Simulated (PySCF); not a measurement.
PySCF was given this input for Si(Me)(Et)2(NH2) with one C–H bond (C1–H9) stretched to 2.4 times its length:
```python
from pyscf import gto, scf, mcscf
import numpy

mol = gto.M(
    atom='''
C     1.581873   -1.815122   -0.765514
C     0.851354   -0.596340   -1.317103
Si    0.117457    0.525101    0.043273
C    -0.881730    1.926428   -0.793486
N     1.463471    1.057046    0.999821
C    -1.009030   -0.430380    1.253124
C    -2.178319   -1.131463    0.571015
H     2.022284   -2.403688   -1.569366
H    -0.062148   -3.346556    0.560330
H     2.374394   -1.506282   -0.089269
H     1.544702   -0.016767   -1.928710
H     0.060038   -0.930218   -1.989399
H    -1.679844    1.540198   -1.419251
H    -1.334922    2.580246   -0.053846
H    -0.245220    2.540372   -1.424207
H     1.284016    1.533199    1.868990
H     2.245489    1.488043    0.533676
H    -1.401928    0.254637    2.005922
H    -0.416480   -1.169643    1.792058
H    -2.814434   -0.411133    0.062009
H    -2.788270   -1.667966    1.296766
H    -1.820268   -1.847256   -0.165075
''',
    basis='sto-3g',
    charge=0,
    spin=0,
    verbose=3,
)

mf = scf.RHF(mol)
mf.kernel()
mc = mcscf.CASSCF(mf, 4, 4)
mc.fix_spin_(ss=0.0)
mc = mc.state_average_([0.5, 0.5])
mc.kernel()
```

**Question.** What number of basis functions does PySCF with SA2-CASSCF(4,4)/STO-3G give?

**Answer.** 54

**Question.** Predict the SCF-reference Mulliken (on the basis functions themselves) charges in atom order from SA2-CASSCF(4,4)/STO-3G.

**Answer.** C1 -0.06, C2 -0.30, Si3 1.00, C4 -0.38, N5 -0.62, C6 -0.28, C7 -0.18, H8 0.06, H9 -0.10, H10 0.06, H11 0.06, H12 0.05, H13 0.05, H14 0.05, H15 0.05, H16 0.15, H17 0.14, H18 0.04, H19 0.06, H20 0.05, H21 0.06, H22 0.06

**Question.** Give the nuclear repulsion energy at the level SA2-CASSCF(4,4)/STO-3G.

**Answer.** 402.1649 Eh

**Question.** Despite `fix_spin_(ss=0.0)`, the two averaged states came out as a singlet (the lower) and a triplet. What is the computed total energy of the singlet (SA2-CASSCF(4,4)/STO-3G)?

**Answer.** -535.0251 Eh
